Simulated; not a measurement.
Task: Ionisation of neutral berkelium, [Rn] 5f9 7s2, to [Rn] 5f9 7s1 as the strength of local exchange is varied. Method: Dirac Kohn-Sham, Slater X-alpha exchange (alpha = 2/3 is LDA exchange), no correlation, spin-unpolarised, spherical densities, finite nucleus; open shells are shared between the two j in proportion to 2j + 1; Fermi nuclear charge, rms radius 5.82 fm (estimated from 0.836 A^(1/3) + 0.57 fm); computed with a radial shooting solver on a logarithmic mesh with Libxc functionals.

alpha  E(Bk) (hartree)  exchange (hartree)  IE (eV)  -e of the level emptied (eV)  <r> of it (bohr)
0.585      -32111.4634           -439.9063    5.507                 2.954 (7s1/2)             4.132
0.588      -32113.7195           -442.1955    5.521                 2.966 (7s1/2)             4.129
0.667      -32173.1888           -502.5971    5.897                 3.298 (7s1/2)             4.044
0.715      -32209.3793           -539.4096    6.135                 3.512 (7s1/2)             3.993
0.978      -32408.4375           -742.6203    7.550                 4.819 (7s1/2)             3.728
1.04       -32455.5514           -790.8966    7.908                 5.155 (7s1/2)             3.671
x          -32435.7853           -770.6345    7.757                 5.013 (7s1/2)             3.695

Which alpha was used in the last row?

Result: alpha = 1.014. NIST Atomic Spectra Database: 6.198 eV (measured). The Delta-SCF value meets it near alpha = 0.73. Spin polarisation and multiplet splitting are left out, so open shells lie too high by an amount that depends on their filling. Sharing an open shell by 2j + 1 raises it above the true ground level by a part of the spin-orbit splitting, which enters the differences from NIST.

Beside tabulated values, note that spin-unpolarised runs miss the spin-polarisation part of the exchange energy of open shells.

Run times: 14 timed runs behind this took 0.14 to 0.26 s of wall time each (median 0.15 s), on one thread (processor not recorded).
